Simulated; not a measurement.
Reactions of `OC[CH2][SnH3]`.

Gas-phase electronic energies from the program, PBE0-D4/def2-TZVP geometries. CBS: MP2 limit from def2 TZ/QZ plus the TZ coupled-cluster correction, frozen cores. This one scheme is used for every species, atoms too. DFT in def2-TZVPP. B3LYP here is the variant with VWN-RPA as its local correlation; programs differ in this. Open shells (•) are unrestricted, without spin–orbit coupling. Spin–orbit coupling would lower the free atoms: a little for C, O; strongly for Sn. def2 core potentials past Kr. For Sn outer-core shells are correlated without core-valence functions, so the limit isn't a true one: a few kJ/mol of doubt a bond, and 10 to 20 or more in all where bonds break to atoms. Each species was taken in one conformer, which may not be the lowest. Close contacts that the SMILES don't draw, and that count in the energies: Sn···O 2.65 Å in `CC(=O)[O][SnH3]`.

| reaction | r2SCAN-D4 (eV) | ωB97M-V (eV) | B3LYP-D4 (eV) | CCSD(T)/CBS(def2) (eV) |
| --- | --- | --- | --- | --- |
| `OC[CH2][SnH3]` → `CC[O][SnH3]` | -0.44 | -0.39 | -0.45 | -0.39 |
| `OC[CH2][SnH3]` + acetic acid → `CC(=O)[O][SnH3]` + ethanol | -0.76 | -0.71 | -0.74 | -0.72 |
| `OC[CH2][SnH3]` → 2 C• + 8 H• + O• + Sn• | 41.20 | 41.31 | 41.14 | 41.47 |
| `OC[CH2][SnH3]` → `[CH2]` (triplet) + `O[CH2][SnH3]` | 4.50 | 4.79 | 4.64 | 4.79 |
| `OC[CH2][SnH3]` + `C=COC` → `C=[CH][SnH3]` + `COCCO` | 0.27 | 0.21 | 0.22 | 0.20 |
| `OC[CH2][SnH3]` + H–F → `F[CH2][SnH3]` + CH₃OH | 0.74 | 0.76 | 0.69 | 0.91 |
| `OC[CH2][SnH3]` + CH₃SH → `SC[CH2][SnH3]` + CH₃OH | 0.13 | 0.13 | 0.11 | 0.11 |
| `OC[CH2][SnH3]` + `N[SiH3]` → `OCCN[SiH3]` + `[SnH4]` | 0.43 | 0.42 | 0.40 | 0.54 |
| `OC[CH2][SnH3]` → `C[CH](O)[SnH3]` | 0.12 | 0.13 | 0.11 | 0.14 |
| `OC[CH2][SnH3]` + H₂S → `SC[CH2][SnH3]` + H₂O | -0.30 | -0.30 | -0.30 | -0.38 |

Largest T1 diagnostic: 0.016, for `CC(=O)[O][SnH3]`.

Wall times of runs on species here (2 to 14 atoms): PBE0-D4/def2-TZVPP single point (21 runs), 0.15 to 4.4 s each on 2 to 4 threads; r2SCAN-D4/def2-TZVPP single point (21 runs), 0.45 to 7 s each on 2 to 4 threads; PBE0-D4/def2-TZVP relaxation (21 runs), 0.6 to 70 s each on 2 to 4 threads, plus one NVIDIA H100 GPU for one of the runs; PBE0-D4/def2-TZVP vibrational analysis (17 runs), 0.8 s to 3.7 min each on 2 to 4 threads. They ran on various AMD EPYC, Arm Neoverse and Intel Xeon processors (where recorded). Some hosts and some GPUs were shared, so the times are rough. The program was a development build.
